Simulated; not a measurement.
Calculated with an electronic-structure code (gas phase, PBE0-D4/def2-TZVP geometries, no zero-point term in ΔE). CCSD(T)/CBS adds triple-zeta CCSD(T) − MP2 to the extrapolated MP2 energy (def2 sets, frozen cores). Functionals use def2-TZVPP. B3LYP here is the variant with VWN-RPA as its local correlation; programs differ in this. Scalar relativity is left out up to krypton. Each species was taken in one conformer, which may not be the lowest.

`B[SiH](B)O` + `C[CH2][ZnH]` → `[BH2][Zn][CH2]C` + `B[SiH2]O`  (formal exchange of groups at a B–Si bond)

| level | ΔE (kJ/mol) | difference from CCSD(T)/CBS |
| --- | --- | --- |
| r2SCAN-D4 | 16.8 | 10.8 |
| PBE0-D4 | 15.5 | 9.5 |
| B3LYP-D4 | 12.7 | 6.7 |
| B2PLYP | 7.1 | 1.1 |
| r2SCAN | 16.1 | 10.1 |
| HF/def2-TZVPP | 3.4 | -2.6 |
| SCS-MP2/def2-TZVPP | 3.1 | -2.9 |
| CCSD/def2-TZVPP | 6.6 | 0.6 |
| CCSD(T)/def2-TZVPP | 7.8 | 1.8 |
| SCS-MP2/def2-QZVPP | 2.1 | -3.9 |
| CCSD(T)/CBS | 6.0 | 0 |

Largest T1 diagnostic among the species: 0.014.

The D4 term adds +4.2 kJ/mol with B3LYP and +2.2 kJ/mol with PBE0; it sums over pairs of atoms, weighted by their polarisabilities, and B3LYP, whose exchange is more repulsive, gets the larger term. From PBE to PBE0 (25 % exact exchange), in def2-TZVPP and without D4, ΔE moves by −3.5 kJ/mol.

Wall times of runs on species here (8 to 11 atoms): PBE0-D4/def2-TZVPP single point (4 runs), 2 to 5.5 s each; PBE0-D4/def2-TZVP vibrational analysis (3 runs), 49 s to 3.1 min each. They ran on 2 to 4 threads of Arm Neoverse V2 or Intel Xeon Platinum 8259CL. The hosts were shared with other jobs. The program was a development build.
